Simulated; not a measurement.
Species: Th. Configuration: [Rn] 6d3 7s1 (not the ground configuration). All-electron calculation, scalar-relativistic Kohn-Sham, LDA (Slater exchange, Perdew-Wang correlation), spin-unpolarised, spherical densities, finite nucleus; Fermi nuclear charge, rms radius 5.7848 fm. Program: a radial shooting solver on a logarithmic mesh with Libxc functionals.

Normalised radial functions P(r) = r R(r), r in bohr:

r	5p	7s
0.001462	0.0088	0.0261
0.001715	0.0114	0.0287
0.002013	0.0147	0.0312
0.002362	0.0189	0.0338
0.002772	0.0243	0.0363
0.003253	0.0312	0.0386
0.003817	0.0400	0.0405
0.00448	0.0512	0.0419
0.005257	0.0651	0.0425
0.006169	0.0824	0.0420
0.007239	0.1037	0.0401
0.008496	0.1294	0.0365
0.00997	0.1598	0.0308
0.0117	0.1951	0.0228
0.01373	0.2346	0.0123
0.01611	0.2767	-0.0005
0.01891	0.3189	-0.0152
0.02219	0.3567	-0.0307
0.02604	0.3837	-0.0455
0.03056	0.3918	-0.0574
0.03586	0.3715	-0.0637
0.04208	0.3133	-0.0615
0.04938	0.2106	-0.0487
0.05795	0.0633	-0.0247
0.068	-0.1176	0.0083
0.0798	-0.3070	0.0448
0.09365	-0.4650	0.0757
0.1099	-0.5423	0.0900
0.129	-0.4940	0.0785
0.1513	-0.2991	0.0385
0.1776	0.0195	-0.0222
0.2084	0.3852	-0.0844
0.2446	0.6798	-0.1223
0.287	0.7815	-0.1138
0.3368	0.6160	-0.0533
0.3953	0.1982	0.0419
0.4638	-0.3632	0.1342
0.5443	-0.9023	0.1800
0.6388	-1.2619	0.1504
0.7496	-1.3583	0.0465
0.8797	-1.2093	-0.0965
1.032	-0.9119	-0.2230
1.211	-0.5860	-0.2799
1.422	-0.3198	-0.2380
1.668	-0.1466	-0.1026
1.958	-0.0556	0.0912
2.297	-0.0170	0.2930
2.696	-0.0041	0.4558
3.164	-0.0008	0.5500
3.713	-0.0001	0.5668
4.357	0.0000	0.5161
5.113	0.0000	0.4195
6	0.0000	0.3042
7.041	0.0000	0.1954
8.263	0.0000	0.1098
9.697	0.0000	0.0533
11.38	0.0000	0.0220
13.35	0.0000	0.0076

5p: eigenvalue -189.55 eV, 3 radial nodes at r = 0.0614, 0.176, 0.419 bohr, <r> = 0.785 bohr, 90 % of the charge inside 1.12 bohr. 7s: eigenvalue -4.208 eV, 6 radial nodes at r = 0.0160, 0.0655, 0.168, 0.370, 0.791, 1.82 bohr, <r> = 4.14 bohr, 90 % of the charge inside 6.05 bohr.

The run behind this took 0.15 s on one thread (processor not recorded).
